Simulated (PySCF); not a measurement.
Match each property card to its molecule.

Structures:
1. `Cc1ncn(C)c1C`
2. `CCO[SiH]1N[SiH2]N1`
3. `C1CO[C@@H]([C@@H](C1)F)F`

Card P (geometry GFN2-xTB):
* Rotational constants A, B, C: 3.382, 2.010, 1.291 GHz
* Static isotropic polarisability (PBE0/def2-SVPD): 83.8 au
* Lowest singlet excitation (TDDFT PBE0/def2-SVPD): 5.38 eV (230 nm, f = 0.001)
* HOMO energy (PBE0/def2-SVPD): -5.98 eV
* 13C chemical shifts (computed TMS as zero) by class (GIAO PBE0/pcSseg-1): 140.3 (1 C), 137.0 (1 C), 125.9 (1 C), 32.4 (1 C), 15.6 (1 C), 10.7 (1 C) ppm

Card Q (geometry GFN2-xTB):
* Rotational constants A, B, C: 2.921, 2.047, 1.482 GHz
* Static isotropic polarisability (PBE0/def2-SVPD): 62.3 au
* HOMO energy (PBE0/def2-SVPD): -8.17 eV
* Point group: C1
* Isotropic shieldings of nuclei other than C and H, by class (GIAO PBE0/pcSseg-1): 241 (1 O), 354 (1 F), 393 (1 F) ppm
* Lowest singlet excitation (TDDFT PBE0/def2-SVPD): 7.59 eV (163 nm, f = 0.005)

Card R (geometry GFN2-xTB):
* Rotational constants A, B, C: 5.642, 0.852, 0.828 GHz
* Static isotropic polarisability (PBE0/def2-SVPD): 89.8 au
* HOMO energy (PBE0/def2-SVPD): -6.94 eV
* Dipole moment (PBE0/def2-SVPD): 1.25 D
* 13C chemical shifts (computed TMS as zero) by class (GIAO PBE0/pcSseg-1): 59.7 (1 C), 20.3 (1 C) ppm
* Isotropic shieldings of nuclei other than C and H, by class (GIAO PBE0/pcSseg-1): 236 (2 N), 248 (1 O), 382 (1 Si), 390 (1 Si) ppm

Species are written as SMILES; each is one conformer at its optimised geometry, gas phase, non-relativistic unless stated; the electronic structure was computed with PySCF and density fitting. NMR classes are plain means over equivalent atoms (diastereotopic ones count apart unless rotation or inversion swaps them), as if these changed places fast.

Question: Which card belongs to which structure?

Answer: P = 1, Q = 3, R = 2. What ties each card to its structure:
- 1 (card P), C6H10N2, monoisotopic mass 110.1 u, 8 heavy atoms: 6 C in 6 classes; the least shielded carbon (140.3 ppm) is a substituted aromatic carbon; an asymmetric top with C = 1.291 GHz; polarisability 83.8 au for 60 electrons.
- 2 (card R), C2H10N2OSi2, monoisotopic mass 134.0 u, 7 heavy atoms: 2 C in 2 classes; the least shielded carbon (59.7 ppm) is an sp3 carbon bound to oxygen; an asymmetric top with C = 0.828 GHz, the lowest such constant on the cards; polarisability 89.8 au for 72 electrons, the largest shown; dipole 1.25 D.
- 3 (card Q), C5H8F2O, monoisotopic mass 122.1 u, 8 heavy atoms: an asymmetric top with C = 1.482 GHz, the highest such constant on the cards; polarisability 62.3 au for 64 electrons, the smallest shown.

Wall time of the runs with 16 to 18 atoms in the input: PBE0/pcSseg-1 NMR shielding (3 runs), 25 to 39 s each; TDDFT PBE0/def2-SVPD (3 runs), 41 to 58 s each. They ran on one thread of Arm Neoverse N1 or Arm Neoverse V1. Each time covers all that its run computed. The hosts were shared with other jobs, which can slow a run.
